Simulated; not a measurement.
Reaction (formal exchange of groups at the Si–B bond): `OB([SiH3])N[SiH3]` + `C[AsH]C` → `C[AsH]C[SiH3]` + `OBN[SiH3]`

Computed with an electronic-structure code on PBE0-D4/def2-TZVP structures; ΔE is electronic, products minus reactants. CBS: MP2 limit from def2 TZ/QZ plus the TZ coupled-cluster correction, frozen cores. Functionals use def2-TZVPP. For As outer-core shells are correlated without core-valence functions, which leaves a few kJ/mol of doubt a bond. Scalar relativity is left out up to krypton. One conformer a species, not always the lowest.

```csv
level,ΔE (kcal/mol)
ωB97M-V,-5.8
B2PLYP,-5.2
PBE0,-3.5
MP2/def2-TZVPP,-7.0
```

(1) What does CCSD(T)/CBS give? (An estimate is asked.)

Largest T1 diagnostic among the species: 0.013.

Answers

(1) Computed: -5.7 kcal/mol. The listed levels differ from it by -0.1, 0.5, 2.2, -1.3 kcal/mol.

From PBE to PBE0 (25 % exact exchange), in def2-TZVPP and without D4, ΔE moves by −1.2 kcal/mol.

CCSD(T)/CBS has its own doubt, a few kJ/mol and more with outer-core shells, so smaller differences from it don't rank the levels.

Wall-clock times of runs on species here: CCSD(T)/def2-TZVPP single point (4 runs), 34 s to 4.3 min each. They ran on 2 to 4 threads of various AMD EPYC, Arm Neoverse and Intel Xeon processors (where recorded). Some shared hosts; development build.
